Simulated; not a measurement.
Neutral dubnium, configuration [Rn] 5f14 6d3 7s2 (the NIST ground configuration).

All-electron calculation, scalar-relativistic Kohn-Sham, TASK exchange with Perdew-Wang LDA correlation, spin-polarised, spherical densities, finite nucleus; open shells are filled with parallel spins first (spin-orbit coupling, left out, can overturn this in heavy ions); meta-GGA in the generalised Kohn-Sham scheme; Fermi nuclear charge, rms radius 5.96 fm (estimated from 0.836 A^(1/3) + 0.57 fm). Program: a radial shooting solver on a logarithmic mesh with Libxc functionals.

Energy parts (hartree):
| part | energy |
|---|---|
| total | -39451.1386 |
| kinetic | 49660.7792 |
| electron-nucleus | -102871.1100 |
| Hartree | 14357.9111 |
| exchange-correlation | -598.7189 |

Orbitals (lengths in bohr, moments of r in powers of bohr; r(max) is where P^2 peaks):
| orbital | occ. | eigenvalue (hartree) | r(max) | <r^4> |
|---|---|---|---|---|
| 1s down | 1 | -5946.791 | 0.006213 | 9.328e-08 |
| 1s up | 1 | -5946.790 | 0.006213 | 9.328e-08 |
| 2s up | 1 | -1175.554 | 0.03880 | 0.00001187 |
| 2s down | 1 | -1175.551 | 0.03880 | 0.00001187 |
| 2p up | 3 | -921.3639 | 0.03476 | 0.00001278 |
| 2p down | 3 | -921.3615 | 0.03476 | 0.00001278 |
| 3s up | 1 | -309.7455 | 0.1112 | 0.0004190 |
| 3s down | 1 | -309.7453 | 0.1112 | 0.0004190 |
| 3p up | 3 | -241.0531 | 0.1176 | 0.0005675 |
| 3p down | 3 | -241.0529 | 0.1176 | 0.0005675 |
| 3d up | 5 | -193.2835 | 0.09691 | 0.0004497 |
| 3d down | 5 | -193.2822 | 0.09691 | 0.0004497 |
| 4s up | 1 | -85.31066 | 0.2464 | 0.007973 |
| 4s down | 1 | -85.30930 | 0.2464 | 0.007973 |
| 4p up | 3 | -62.93938 | 0.2704 | 0.01208 |
| 4p down | 3 | -62.93812 | 0.2704 | 0.01208 |
| 4d up | 5 | -44.66489 | 0.2728 | 0.01475 |
| 4d down | 5 | -44.66319 | 0.2728 | 0.01475 |
| 4f up | 7 | -26.77164 | 0.2317 | 0.01420 |
| 4f down | 7 | -26.77015 | 0.2317 | 0.01420 |
| 5s up | 1 | -20.58128 | 0.4971 | 0.1245 |
| 5s down | 1 | -20.57806 | 0.4971 | 0.1246 |
| 5p up | 3 | -13.27928 | 0.5613 | 0.2185 |
| 5p down | 3 | -13.27716 | 0.5614 | 0.2186 |
| 5d up | 5 | -6.81948 | 0.6216 | 0.4044 |
| 5d down | 5 | -6.81799 | 0.6217 | 0.4037 |
| 6s up | 1 | -3.22782 | 1.025 | 2.833 |
| 6s down | 1 | -3.21150 | 1.023 | 2.729 |
| 6p up | 3 | -1.45783 | 1.253 | 8.166 |
| 6p down | 3 | -1.39953 | 1.242 | 7.400 |
| 5f up | 7 | -0.88259 | 0.7211 | 1.892 |
| 5f down | 7 | -0.86907 | 0.7205 | 1.717 |
| 7s up | 1 | -0.29014 | 2.605 | 154.6 |
| 7s down | 1 | -0.19049 | 2.871 | 290.1 |
| 6d up | 3 | -0.13552 | 1.812 | 94.97 |

The highest occupied level is 6d up at -3.688 eV. Spin moment in Bohr magnetons: 3. For comparison, the ionisation energy in NIST's Atomic Spectra Database is 6.8 eV (theoretical). In exact Kohn-Sham theory the highest level is minus the ionisation energy, but local and semilocal functionals leave it too shallow, through self-interaction and a potential that decays too fast; potentials with the right tail come closer.

Empty levels of this run are not shown, since the potential may be unsettled where no density lies.

The run behind this took 0.56 s (wall time) on one thread (processor not recorded).
